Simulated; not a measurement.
Harmonic frequencies (cm⁻¹) at PBE0-D4/def2-TZVP from the program: 106, 155, 178, 221, 274, 342, 365, 387, 441, 465, 511, 544, 613, 789, 880, 923, 997, 1754, 1905, 2121, 3903.

Each molecule was computed in one conformer, which needn't be the lowest.

Task: Which molecule is it?
A. `[SiH3]B[CH2][InH2]`
B. `O[Si]1(F)[AlH][SiH2]1`
C. `[BH2][SbH][CH3]`
D. `[AlH2][S][AlH2]`

Result: B.

Wall-clock times of runs on species here: PBE0-D4/def2-TZVP vibrational analysis (4 runs), 63 s to 4.7 min each. They ran on 2 to 4 threads of various Arm Neoverse and Intel Xeon processors (where recorded). Some shared hosts; development build.
